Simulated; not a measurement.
Here is a job for the program.
Input:
```yaml
crystal:
  periodic: [false, false, false]
  atoms:
    - {symbol: Br, position_ang: [-0.00000000, -0.00000000, -0.04027692]}
    - {symbol: H, position_ang: [0.00000000, 0.00000000, 1.40969231]}
basis:
  gaussian:
    orbitals: def2-TZVP
hamiltonian:
  xc: hf
total_charge: 1
magnetization: {spin_polarized: true, initial_magnetization: 1}
```

**Question.** What is the computed number of basis functions (HF/def2-TZVP)?

**Answer.** 54

**Question.** What is the computed total energy (HF/def2-TZVP)?

**Answer.** -2572.608744 Ha

**Question.** Give the <S^2> at the level HF/def2-TZVP.

**Answer.** 0.760
